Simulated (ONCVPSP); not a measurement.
**Md: excitation energies, all-electron against ONCV**

* Element: Md
* Generator: ONCVPSP 4.0.1
* Type: optimised norm-conserving Vanderbilt (ONCV)
* Functional: LDA (Perdew-Zunger)
* Relativity: scalar-relativistic
* Frozen core: [Xe] 4f14 5d10
* Valence charge: 23
* Reference configuration: 5f13 6s2 6p6 7s2
* Partial waves: 6s+7s: rc 2.20 bohr, ncon 4, nbas 7, qcut 4.3 1/bohr, 2 projectors; 6p: rc 2.05 bohr, ncon 4, nbas 7, qcut 8.5 1/bohr, 2 projectors, debl 3.3 Ha; d scattering state at 0.04 Ha: rc 2.30 bohr, ncon 3, nbas 6, qcut 3.8 1/bohr, 2 projectors, debl 1.1 Ha; 5f: rc 1.25 bohr, ncon 4, nbas 8, qcut 11.2 1/bohr, 2 projectors, debl 3.7 Ha
* Local potential: polynomial inside 1.15 bohr (lpopt 5, dvloc0 1 Ha)
* Core correction: Teter function, fcfact 4.25, rcfact 1.24

In the d channel the program set the typed energies aside and used 0.050, 1.150 Ha.

Energies are relative to the spin-unpolarised reference configuration 5f13 6s2 6p6 7s2; without spin polarisation the order of configurations can differ from experiment.

```tsv
valence configuration	charge	ΔE all-electron (eV)	error AE − PS (meV)
5f13 6s2 6p6 7s1	+1	7.089	-5.4
5f12 6s2 6p6 7s0	+3	48.362	-8.9
5f13 6s2 6p6 7s0 7p1	+1	11.884	-10
```

**Question.** What are ΔE and the potential's error for 5f13 6s2 6p6 7s0?

**Answer.** ΔE = 20.141 eV all-electron; the error (AE − PS) is -15 meV.

Note: ghosts flagged at negative energy: s at -82.3 eV; GHOST(+) flagged for p at 93.1 eV, d at 142.3 eV. A true bound ghost makes a file unfit for plane-wave use.

Time and hardware: the ONCVPSP run behind this took 6.5 s (wall time) on one thread (processor not recorded).
